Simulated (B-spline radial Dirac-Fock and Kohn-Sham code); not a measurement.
The computed values come from a B-spline atomic structure program: relaxed Dirac-Fock hole states (ΔSCF) with Breit and QED corrections and a finite nucleus. Free atoms and ions in their tabulated ground configurations, energies from the vacuum level.

Question: Order these levels by binding energy, lowest first.
A. Es⁵⁺ 2p1/2
B. Ra⁵⁺ 2p1/2
C. Zr⁺ 1s
D. W²⁺ 2p1/2
E. Ra⁴⁺ 2s
F. Bh⁴⁺ 2p3/2

Answer: D (11568.5 eV), C (18013.5 eV), B (18546.0 eV), E (19286.3 eV), F (24501.0 eV), A (25941.5 eV).

Question: Order these levels by binding energy, lowest first.
A. Hf 2s
B. Fm³⁺ 3p1/2
C. Hs⁵⁺ 3p1/2
D. Au⁶⁺ 2p1/2
E. Pt³⁺ 2p3/2
F. Md⁵⁺ 3p1/2

Answer: B (6822.8 eV), F (7088.9 eV), C (8871.3 eV), A (11284.6 eV), E (11610.6 eV), D (13837.1 eV).
